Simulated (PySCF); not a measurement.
Al2Br2H4O4, neutral, multiplicity 1. Atoms are numbered in the order given.

```xyz
12

Al    -0.0015     0.0001     1.6396
Al    -0.0015     0.0001    -1.6396
Br     0.0657     1.7696     0.0000
O      1.4962    -0.2140     2.4212
H      1.8191     0.3315     3.1413
O     -1.5027     0.2141     2.4143
H     -1.8299    -0.3334     3.1310
Br    -0.0610    -1.7696     0.0000
O      1.4962    -0.2140    -2.4212
H      1.8191     0.3315    -3.1413
O     -1.5027     0.2141    -2.4143
H     -1.8299    -0.3334    -3.1310
```

The structure is a stationary point at ωB97X-D3(BJ)/def2-SVP. The isomer is the one that the SMILES or the coordinates give; other isomers of the formula were not compared. The values are those of a single conformer.

The numbers are results of PySCF with PBE/def2-SVP, not measurements.

Symmetry labels are those of the subgroup Cs that the program uses (full group Cs).

Computed valence orbital energies around the gap with their symmetry:
```json
[
 {"orbital": "HOMO−7", "symmetry": "A\"", "energy (eV)": "-8.00"},
 {"orbital": "HOMO−6", "symmetry": "A'", "energy (eV)": "-7.73"},
 {"orbital": "HOMO−5", "symmetry": "A'", "energy (eV)": "-7.44"},
 {"orbital": "HOMO−4", "symmetry": "A\"", "energy (eV)": "-7.26"},
 {"orbital": "HOMO−3", "symmetry": "A\"", "energy (eV)": "-7.06"},
 {"orbital": "HOMO−2", "symmetry": "A'", "energy (eV)": "-6.90"},
 {"orbital": "HOMO−1", "symmetry": "A\"", "energy (eV)": "-6.80"},
 {"orbital": "HOMO", "symmetry": "A'", "energy (eV)": "-6.73"},
 {"orbital": "LUMO", "symmetry": "A'", "energy (eV)": "-0.88"},
 {"orbital": "LUMO+1", "symmetry": "A\"", "energy (eV)": "-0.45"},
 {"orbital": "LUMO+2", "symmetry": "A'", "energy (eV)": "0.50"},
 {"orbital": "LUMO+3", "symmetry": "A\"", "energy (eV)": "0.66"}
]
```
